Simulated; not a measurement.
A set of 12 reactions (silylene extrusion), with CCSD(T)/CBS values in kJ/mol:

```
                                              reaction     ΔE
                      `BS[SiH2]BC` → `BSBC` + `[SiH2]`  198.1
`C[SiH](Cl)[SiH2][AlH2]` → `[AlH2][SiH2]Cl` + `C[SiH]`  282.4
                       `CS[SiH](C)S` → CH₄ + `CS[Si]S`  127.0
 `C[SiH](Cl)[SiH2][AlH2]` → `[AlH2][SiH3]` + `C[Si]Cl`  225.5
     `O[SiH2]C[Si](O)(F)F` → `C[Si](O)(F)F` + `O[SiH]`  201.4
      `F[SiH](F)[SiH](Cl)Cl` → `F[Si]F` + `Cl[SiH2]Cl`  122.9
                        `N=C[SiH3]` → `C=N` + `[SiH2]`  221.5
                `N[SiH2]C[SeH]` → `NC[SeH]` + `[SiH2]`  369.3
          `O[C@@H](F)[Si@H](O)F` → `OC(F)F` + `O[SiH]`  336.9
                  `CC[Si](N)(O)Cl` → `N[Si]Cl` + `CCO`  326.5
                       `C[SiH](F)Cl` → `F[Si]Cl` + CH₄  153.9
                        `C[SiH](N)O` → `NO` + `C[SiH]`  632.0
```

Computed with an electronic-structure code on PBE0-D4/def2-TZVP structures; ΔE is electronic, products minus reactants. CCSD(T)/CBS is the MP2 limit (def2-TZVPP, def2-QZVPP) plus CCSD(T) − MP2 in def2-TZVPP, frozen cores. This one scheme is used for every species. Functionals use def2-TZVPP. B3LYP here is the variant with VWN-RPA as its local correlation; programs differ in this. For Se outer-core shells are correlated without core-valence functions, which leaves a few kJ/mol of doubt a bond. Scalar relativity is left out up to krypton. One conformer a species, not always the lowest. Close contacts that the SMILES don't draw, and that count in the energies: Al···Cl 2.52 Å in `C[SiH](Cl)[SiH2][AlH2]`.

Task: Give the mean, mean absolute and largest difference (level minus CCSD(T)/CBS, kJ/mol) for: PBE-D4, PBE0-D4, ωB97X-V, ωB97M-V, B2PLYP, PBE, r2SCAN, B3LYP, MP2/def2-TZVPP, SCS-MP2/def2-TZVPP, CCSD(T)/def2-TZVPP, HF/CBS(def2), MP2/CBS(def2), CCSD/CBS(def2). (Estimate.)

Result: The calculation gave: 
| level | mean | mean absolute | largest |
| --- | --- | --- | --- |
| PBE-D4 | -5.8 | 14.2 | -34.0 |
| PBE0-D4 | 7.5 | 10.7 | 23.3 |
| ωB97X-V | 6.0 | 7.4 | 14.0 |
| ωB97M-V | -8.0 | 8.0 | -16.4 |
| B2PLYP | -12.2 | 12.2 | -18.6 |
| PBE | -16.8 | 17.6 | -42.4 |
| r2SCAN | 11.9 | 11.9 | 22.4 |
| B3LYP | -27.6 | 27.6 | -39.0 |
| MP2/def2-TZVPP | 11.5 | 11.5 | 24.5 |
| SCS-MP2/def2-TZVPP | -1.8 | 3.3 | -8.5 |
| CCSD(T)/def2-TZVPP | -7.6 | 7.6 | -13.9 |
| HF/CBS(def2) | -20.5 | 20.5 | -55.0 |
| MP2/CBS(def2) | 19.1 | 19.1 | 36.5 |
| CCSD/CBS(def2) | -2.9 | 3.4 | -10.1 |

The largest T1 diagnostic in the set is 0.016, for `O[SiH]` (customary mark 0.02).

CCSD(T)/CBS is a level of theory with its own doubt, and the functionals carry their triple-zeta basis error, so these figures describe this set and don't rank the functionals.

Wall times of runs on species here (3 to 14 atoms): PBE-D4/def2-TZVPP single point (30 runs), 0.3 to 7.5 s each on 2 to 4 threads, plus one NVIDIA H100 GPU for one of the runs; wB97X-V/def2-TZVPP single point (30 runs), 0.7 to 22 s each on 2 to 4 threads, plus one NVIDIA H100 GPU for one of the runs; MP2/def2-QZVPP single point (19 runs), 7 to 50 s each on 2 to 4 threads, plus one NVIDIA H100 GPU for 2 of the runs; PBE0-D4/def2-TZVP vibrational analysis (25 runs), 0.9 s to 4 min each on 2 to 4 threads, plus one NVIDIA H100 GPU for one of the runs. They ran on various AMD EPYC, Arm Neoverse and Intel Xeon processors (where recorded). Some hosts and some GPUs were shared, and the program was a development build.
